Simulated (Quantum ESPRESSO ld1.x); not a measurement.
Results of a calculation; reference values are marked as such.
Task: Cf LXXVIII, 21 electrons, occupied as [Ar] 3d3. Level of theory: scalar-relativistic Kohn-Sham, revPBE, spin-unpolarised, spherical densities, point nucleus (ld1.x of Quantum ESPRESSO 7.5). Some entries of the table are withheld. Estimate them.

orbital  occ.  eigenvalue (hartree)  <1/r> (bohr^-1)  r(max) (bohr)
1s          2                   (1)            139.0       0.007182
2s          2                   (2)              (3)        0.04349
2p          6              -1008.72              (4)        0.03792
3s          2                   (5)            12.63         0.1208
3p          6              -405.237            10.81         0.1241
3d          3              -370.909            9.955         0.1002

Result: 
(1) 1s eigenvalue (hartree): -5231.90
(2) 2s eigenvalue (hartree): -1190.85
(3) 2s <1/r> (bohr^-1): 32.95
(4) 2p <1/r> (bohr^-1): 26.36
(5) 3s eigenvalue (hartree): -456.709

Timing: the calculation behind this needed 0.87 s on one thread of Intel Xeon at 2.6 GHz. The host was shared with other jobs.
